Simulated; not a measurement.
Values are calculated unless marked as measured or tabulated.
Species: Pa3+. Configuration: [Rn] 5f2. Code: a radial shooting solver on a logarithmic mesh with Libxc functionals. Model: Dirac Kohn-Sham, PBE, spin-unpolarised, spherical densities, point nucleus; open shells are shared between the two j in proportion to 2j + 1.

Unscreened Slater integrals over Kohn-Sham orbitals (eV). Large and small components are both included.

\begin{tabular}{lr}
integral & value \\ \hline
F0(5f7/2,5f7/2) & 16.438 \\
F2(5f7/2,5f7/2) & 8.0661 \\
F4(5f7/2,5f7/2) & 5.2034 \\
F6(5f7/2,5f7/2) & 3.7940 \\
F0(5f7/2,5f5/2) & 16.629 \\
F2(5f7/2,5f5/2) & 8.1626 \\
F4(5f7/2,5f5/2) & 5.2675 \\
G2(5f7/2,5f5/2) & 8.1552 \\
G4(5f7/2,5f5/2) & 5.2637 \\
G6(5f7/2,5f5/2) & 3.8390 \\
F0(5f7/2,6p3/2) & 14.138 \\
F2(5f7/2,6p3/2) & 6.6138 \\
G2(5f7/2,6p3/2) & 4.8372 \\
G4(5f7/2,6p3/2) & 3.5070 \\
F0(5f7/2,6p1/2) & 15.264 \\
G4(5f7/2,6p1/2) & 4.2575 \\
F0(5f5/2,5f5/2) & 16.827 \\
F2(5f5/2,5f5/2) & 8.2673 \\
F4(5f5/2,5f5/2) & 5.3383 \\
F0(5f5/2,6p3/2) & 14.245 \\
F2(5f5/2,6p3/2) & 6.5926 \\
G2(5f5/2,6p3/2) & 4.7220 \\
G4(5f5/2,6p3/2) & 3.4387 \\
F0(5f5/2,6p1/2) & 15.402 \\
G2(5f5/2,6p1/2) & 5.9031 \\
F0(6p3/2,6p3/2) & 12.978 \\
F2(6p3/2,6p3/2) & 7.1362 \\
F0(6p3/2,6p1/2) & 13.692 \\
G2(6p3/2,6p1/2) & 7.1413 \\
F0(6p1/2,6p1/2) & 14.605 \\
\end{tabular}

Cost: the calculation behind this took 0.28 s of wall time on one thread (processor not recorded).
